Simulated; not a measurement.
Species: Fm79+. Configuration: [Ar] 3d3.

Method: Dirac Kohn-Sham, BLYP, spin-unpolarised, spherical densities, point nucleus; open shells fill j = l - 1/2 first; computed with a radial shooting solver on a logarithmic mesh with Libxc functionals.

Energy parts (eV):
| part | energy |
|---|---|
| total | -745015.81 |
| kinetic | 1017316.06 |
| electron-nucleus | -1829275.34 |
| Hartree | 75249.55 |
| exchange-correlation | -8306.08 |

Orbitals (lengths in bohr, moments of r in powers of bohr; r(max) is where P^2 peaks; r(90%) holds 90 % of the orbital's charge):
| orbital | occ. | eigenvalue (eV) | r(max) | <1/r> | r(90%) |
|---|---|---|---|---|---|
| 1s1/2 | 2 | -149414.9 | 0.006884 | 145.0 | 0.0224 |
| 2s1/2 | 2 | -34170.25 | 0.04232 | 37.58 | 0.0782 |
| 2p1/2 | 2 | -33295.80 | 0.02941 | 37.33 | 0.0672 |
| 2p3/2 | 4 | -27370.85 | 0.03938 | 25.29 | 0.0820 |
| 3s1/2 | 2 | -13112.08 | 0.1174 | 14.17 | 0.183 |
| 3p1/2 | 2 | -12769.05 | 0.1078 | 14.03 | 0.174 |
| 3p3/2 | 4 | -11216.90 | 0.1258 | 10.75 | 0.198 |
| 3d3/2 | 3 | -10778.49 | 0.09500 | 10.60 | 0.173 |
| 3d5/2 | 0 | -10464.74 | 0.09961 | 10.01 | 0.180 |

The highest occupied level is 3d3/2 at -10778.5 eV. The density falls to 0.001 e/bohr^3 at r = 0.44 bohr. For comparison, the ionisation energy in NIST's Atomic Spectra Database is 10860 eV (theoretical). In exact Kohn-Sham theory the highest level is minus the ionisation energy, but local and semilocal functionals leave it too shallow, through self-interaction and a potential that decays too fast; potentials with the right tail come closer.

Beside tabulated values, note that spin-unpolarised runs miss the spin-polarisation part of the exchange energy of open shells.

Time and hardware: the calculation behind this took 0.1 s (wall time) on one thread (processor not recorded).
